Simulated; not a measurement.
`C[Si](C)(C)[Si](C)(C)[Si](C)(C)[Si](C)(C)[Si](C)(C)[Si](C)(C)C`, relaxed as a singlet with RKS PBE-D4/def2-SVP, starting from the GFN2-xTB geometry. Force threshold 0.03 eV/Å.

Single mean-field runs in def2-SVP are fitted with def2-universal-jkfit.

Start:

```xyz
62

C     2.353   -2.632    4.754
Si    2.700   -1.386    3.337
C     1.956    0.294    3.867
C     4.598   -1.167    3.240
Si    1.793   -1.995    1.247
C     2.624   -3.622    0.647
C    -0.047   -2.461    1.525
Si    1.795   -0.388   -0.499
C     1.966   -1.264   -2.201
C     3.424    0.619   -0.310
Si   -0.057    1.099   -0.665
C    -0.245    1.926    1.055
C     0.447    2.533   -1.844
Si   -2.208    0.388   -1.353
C    -3.161   -0.250    0.186
C    -1.971   -1.162   -2.460
Si   -3.613    1.930   -2.467
C    -3.770    3.517   -1.407
C    -5.399    1.305   -2.792
C    -2.876    2.421   -4.164
H     1.286   -2.756    4.913
H     2.789   -2.308    5.696
H     2.765   -3.611    4.524
H     2.356    0.637    4.817
H     2.164    1.063    3.129
H     0.877    0.230    3.973
H     5.084   -2.087    2.930
H     5.022   -0.880    4.198
H     4.865   -0.399    2.521
H     2.556   -4.410    1.392
H     3.677   -3.469    0.430
H     2.155   -3.991   -0.261
H    -0.151   -3.291    2.218
H    -0.535   -2.747    0.599
H    -0.597   -1.621    1.939
H     1.992   -0.556   -3.024
H     2.876   -1.853   -2.252
H     1.133   -1.936   -2.380
H     3.574    1.301   -1.142
H     3.411    1.212    0.599
H     4.293   -0.031   -0.264
H    -0.513    1.196    1.812
H     0.674    2.406    1.377
H    -1.021    2.686    1.048
H     0.589    2.170   -2.857
H     1.380    2.991   -1.531
H    -0.303    3.318   -1.882
H    -3.299    0.542    0.916
H    -4.146   -0.626   -0.077
H    -2.628   -1.057    0.678
H    -1.392   -0.925   -3.347
H    -2.922   -1.568   -2.791
H    -1.449   -1.952   -1.929
H    -4.212    3.296   -0.440
H    -2.799    3.968   -1.224
H    -4.393    4.267   -1.886
H    -5.902    1.060   -1.861
H    -5.398    0.410   -3.408
H    -6.003    2.052   -3.302
H    -3.505    3.136   -4.688
H    -2.763    1.554   -4.807
H    -1.895    2.872   -4.051
```

(1) Estimate the energy that the relaxation releases and the steps that it takes.

(2) Does the start keep its bonding?

(3) Predict the relaxed structure.

Results:

(1) 0.71 eV, in 6 steps; 28 s on 2 threads of AMD EPYC 7R13 on a shared host and a share (18 GiB) of an NVIDIA H100 80GB HBM3. The force fell under the threshold at step 4, but the optimiser went on and released 0.004 eV more. No frequencies were taken in this run, so the end may be a saddle point.

(2) By distances, no bond broke or formed. The bond that changes most is C12–H44, from 1.09 to 1.11 Å (atoms count from 1).

(3) 
Cartesian coordinates in Å:
```
C 2.234 -2.576 4.541
Si 2.589 -1.266 3.206
C 1.881 0.401 3.782
C 4.472 -1.108 2.995
Si 1.601 -1.983 1.188
C 2.549 -3.535 0.597
C -0.212 -2.477 1.525
Si 1.748 -0.346 -0.508
C 1.890 -1.222 -2.202
C 3.347 0.677 -0.262
Si -0.064 1.169 -0.587
C -0.343 2.007 1.106
C 0.464 2.523 -1.834
Si -2.125 0.226 -1.266
C -3.135 -0.313 0.264
C -1.906 -1.277 -2.422
Si -3.401 1.875 -2.372
C -3.517 3.434 -1.286
C -5.159 1.200 -2.656
C -2.651 2.326 -4.059
H 1.143 -2.695 4.707
H 2.695 -2.292 5.511
H 2.641 -3.566 4.249
H 2.338 0.707 4.748
H 2.079 1.203 3.043
H 0.783 0.345 3.930
H 4.919 -2.068 2.664
H 4.952 -0.825 3.956
H 4.732 -0.335 2.244
H 2.519 -4.336 1.365
H 3.614 -3.300 0.393
H 2.107 -3.941 -0.337
H -0.260 -3.308 2.259
H -0.723 -2.809 0.598
H -0.783 -1.622 1.941
H 1.949 -0.483 -3.029
H 2.805 -1.848 -2.238
H 1.019 -1.879 -2.396
H 3.480 1.403 -1.091
H 3.320 1.247 0.689
H 4.241 0.019 -0.240
H -0.615 1.264 1.883
H 0.570 2.537 1.448
H -1.165 2.750 1.042
H 0.613 2.101 -2.849
H 1.419 2.993 -1.518
H -0.300 3.325 -1.906
H -3.282 0.537 0.962
H -4.138 -0.674 -0.046
H -2.636 -1.131 0.820
H -1.303 -1.015 -3.315
H -2.892 -1.649 -2.771
H -1.394 -2.112 -1.899
H -3.957 3.197 -0.295
H -2.517 3.883 -1.111
H -4.156 4.205 -1.765
H -5.651 0.940 -1.696
H -5.138 0.285 -3.284
H -5.795 1.950 -3.172
H -3.286 3.072 -4.583
H -2.573 1.431 -4.711
H -1.635 2.757 -3.954
```
Bond lengths: 14 × C–Si 1.90 to 1.91 Å; 5 × Si–Si 2.36 to 2.37 Å; 42 × C–H 1.11 Å.
